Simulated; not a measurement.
The numbers below are computed, except where a source is named.
Species: Sb+. Configuration: [Kr] 4d9.5 5s2 5p2 6s0.5 (fractional occupations, a model configuration).

Level of theory: Dirac Kohn-Sham, BLYP, spin-unpolarised, spherical densities, finite nucleus; open shells are shared between the two j in proportion to 2j + 1; Fermi nuclear charge, rms radius 4.6802 fm (a radial shooting solver on a logarithmic mesh with Libxc functionals).

Energy parts (hartree):
part                        energy
total                  -6482.93653
kinetic                 6841.08547
electron-nucleus      -15715.92773
Hartree                 2562.61392
exchange-correlation    -170.70819

Orbitals (lengths in bohr, moments of r in powers of bohr):
| orbital | occ. | eigenvalue (hartree) | <r> | <r^4> | <1/r> |
|---|---|---|---|---|---|
| 1s1/2 | 2 | -1113.599 | 0.02842 | 3.125e-06 | 54.32 |
| 2s1/2 | 2 | -169.8782 | 0.1222 | 0.0005386 | 12.62 |
| 2p1/2 | 2 | -158.9827 | 0.1032 | 0.0003460 | 12.61 |
| 2p3/2 | 4 | -149.7243 | 0.1087 | 0.0004095 | 11.70 |
| 3s1/2 | 2 | -33.73436 | 0.3303 | 0.02380 | 4.475 |
| 3p1/2 | 2 | -29.27953 | 0.3209 | 0.02295 | 4.385 |
| 3p3/2 | 4 | -27.57128 | 0.3322 | 0.02617 | 4.163 |
| 3d3/2 | 4 | -19.69938 | 0.3033 | 0.02198 | 4.013 |
| 3d5/2 | 6 | -19.34424 | 0.3069 | 0.02291 | 3.956 |
| 4s1/2 | 2 | -5.98311 | 0.7887 | 0.7337 | 1.776 |
| 4p1/2 | 2 | -4.47220 | 0.8293 | 0.9469 | 1.663 |
| 4p3/2 | 4 | -4.15274 | 0.8581 | 1.087 | 1.591 |
| 4d3/2 | 3.8 | -1.75624 | 1.008 | 2.521 | 1.322 |
| 4d5/2 | 5.7 | -1.70918 | 1.021 | 2.653 | 1.303 |
| 5s1/2 | 2 | -0.85967 | 2.090 | 36.95 | 0.6227 |
| 5p1/2 | 0.666667 | -0.54064 | 2.482 | 78.30 | 0.5191 |
| 5p3/2 | 1.33333 | -0.50923 | 2.577 | 90.97 | 0.4976 |
| 6s1/2 | 0.5 | -0.20699 | 5.369 | 1516 | 0.2369 |

The highest occupied level is 6s1/2 at -5.633 eV. Summed over all electrons, <r^2> = 60.88 bohr^2, which gives a Langevin (diamagnetic) susceptibility term of -48.2 x 10^-6 cm^3/mol. The density falls to 0.001 e/bohr^3 at r = 4.49 bohr. The electron density at the nucleus is 2.09e+05 e/bohr^3.

Time and hardware: the calculation behind this took 0.18 s of wall time on one thread of Arm Neoverse N1. The host was shared with other jobs, which can slow a run.
